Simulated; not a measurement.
Values are calculated unless marked as measured or tabulated.
Q: Species: Th LXVI. Configuration: [Ar] 3d7 (the NIST ground configuration). Level of theory: scalar-relativistic Kohn-Sham, SCAN, spin-polarised, spherical densities, finite nucleus; open shells are filled with parallel spins first (spin-orbit coupling, left out, can overturn this in heavy ions); meta-GGA in the generalised Kohn-Sham scheme; Fermi nuclear charge, rms radius 5.7848 fm (a radial shooting solver on a logarithmic mesh with Libxc functionals). Some entries of the table are withheld. Estimate them.

orbital  occ.  eigenvalue (eV)  r(max) (bohr)
1s up       1        -114570.9       0.008450
1s down     1        -114570.2       0.008450
2s up       1        -24881.36        0.04984
2s down     1        -24863.19        0.04983
2p up       3        -21561.99        0.04232
2p down     3        -21545.71        0.04230
3s up       1        -9222.462         0.1385
3s down     1        -9195.721         0.1386
3p up       3              (1)         0.1398
3p down     3              (2)         0.1400
3d up       5              (3)         0.1132
3d down     2              (4)         0.1132

A: 
(1) 3p up eigenvalue (eV): -8272.893
(2) 3p down eigenvalue (eV): -8246.847
(3) 3d up eigenvalue (eV): -7495.960
(4) 3d down eigenvalue (eV): -7464.439

Run time: the run behind this took 0.18 s of wall time on one thread (processor not recorded).
